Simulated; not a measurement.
The numbers below are computed, except where a source is named.
Nd LX, 1 electrons, occupied as 1s1.

Code: a radial shooting solver on a logarithmic mesh with Libxc functionals. Model: Dirac Kohn-Sham, LDA (Slater exchange, Perdew-Wang correlation), spin-unpolarised, spherical densities, point nucleus.

Energy parts (eV):
part                      energy
total                  -51413.82
kinetic                 57176.51
electron-nucleus      -108760.46
Hartree                   550.14
exchange-correlation     -380.02

Orbitals (lengths in bohr, moments of r in powers of bohr; r(90%) holds 90 % of the orbital's charge):
| orbital | occ. | eigenvalue (eV) | <1/r> | r(90%) | small-component weight |
|---|---|---|---|---|---|
| 1s1/2 | 1 | -50989.27 | 66.61 | 0.0421 | 5.03e-02 |
| 2s1/2 | 0 | -12768.06 | 16.98 | 0.144 | 1.26e-02 |
| 2p1/2 | 0 | -12727.36 | 16.96 | 0.125 | 1.26e-02 |
| 2p3/2 | 0 | -12077.45 | 15.24 | 0.132 | 1.19e-02 |

The highest occupied level is 1s1/2 at -50989 eV. For comparison, the ionisation energy in NIST's Atomic Spectra Database is 51515.8 eV (theoretical). In exact Kohn-Sham theory the highest level is minus the ionisation energy, but local and semilocal functionals leave it too shallow, through self-interaction and a potential that decays too fast; potentials with the right tail come closer.

Run on one thread of a shared host, so times are rough (Arm Neoverse N1): 0.04 s of CPU time, 0.04 s wall, 12 iterations on 2476 mesh points.

Beside tabulated values, note that spin-unpolarised runs miss the spin-polarisation part of the exchange energy of open shells.
